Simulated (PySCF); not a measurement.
C2H3N, charge +1, doublet, at a GFN2-xTB geometry (a state made from the parent by changing its charge; the spin is typed, not shown lowest).

Here is a job for PySCF.
```python
from pyscf import gto, scf, dft

mol = gto.M(
    atom='''
C    -1.13922333    0.02782607   -0.00763085
C     0.26282692   -0.09980224    0.03001788
N     1.39871907    0.02895004   -0.00972927
H    -1.50962571   -0.66990079   -0.78055108
H    -1.50837625   -0.12417172    1.02292684
H    -1.51465303    1.02327921   -0.30859303
''',
    basis='sto-3g',
    charge=1,
    spin=1,
    verbose=4,
)

mf = dft.UKS(mol)
mf.xc = 'b3lyp5'
mf = mf.density_fit(auxbasis='def2-universal-jkfit')
mf.kernel()
```

Q: What does this run give for the nuclear repulsion energy, number of basis functions, total energy, Mulliken (on the basis functions themselves) charges in atom order, HOMO energy?

A: 
```json
{
  "nuclear_repulsion_energy": "59.4288 Eh",
  "number_of_basis_functions": "18",
  "total_energy": "-130.559482 Ha",
  "Mulliken (on the basis functions themselves) charges in atom order": "C1 -0.22, C2 0.36, N3 0.13, H4 0.24, H5 0.24, H6 0.26",
  "HOMO energy": "-17.52 eV"
}
```

These values belong to the state on which the SCF converged, which isn't shown to be the lowest.
